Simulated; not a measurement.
Basis sets compared for MgEt2 (C₄H₁₀Mg). The state is a singlet with charge 0. Geometry PBE-D4/def2-SVP. The program on 4 threads of Arm Neoverse N1 on a shared host; times are rough, and most runs start from earlier orbitals.

```xyz
15

C     0.435    1.978    0.655
C    -0.441    3.098    0.062
C    -0.442   -1.981   -0.650
C     0.447   -3.095   -0.067
Mg   -0.007   -0.001    0.003
H     1.508    2.182    0.434
H     0.370    1.998    1.768
H    -0.165    4.111    0.436
H    -0.370    3.148   -1.046
H    -1.518    2.962    0.300
H    -0.386   -1.998   -1.763
H    -1.512   -2.194   -0.420
H     0.177   -4.110   -0.441
H     1.521   -2.950   -0.312
H     0.385   -3.148    1.042
```

Another isomer (singlet) lies 0.28 eV lower at PBE0-D4/def2-TZVP; other spin states weren't run for this one.

Binding counts from free atoms (C triplet, Mg singlet, H doublet) in the same basis, without a counterpoise term.

| level | functions | energy (Eh) | HOMO (eV) | LUMO (eV) | binding per atom (eV) | wall time |
| --- | --- | --- | --- | --- | --- | --- |
| PBE-D4/def2-SVP | 124 | -357.9541 | -4.75 | -1.04 | 3.79 | 1.8 s |
| PBE0-D4/def2-SVP | 124 | -358.0069 | -5.91 | -0.41 | 3.76 | 2.1 s |

Question: Estimate the rows for PBE-D4/def2-TZVP (with forces), PBE0-D4/def2-TZVP.

Answer: 
```
                         level  functions  energy (Eh)  HOMO (eV)  LUMO (eV)  binding per atom (eV)  wall time
PBE-D4/def2-TZVP (with forces)        216    -358.1977      -4.79      -1.22                   3.76      3.6 s
             PBE0-D4/def2-TZVP        216    -358.2449      -5.91      -0.57                   3.72      4.8 s
```
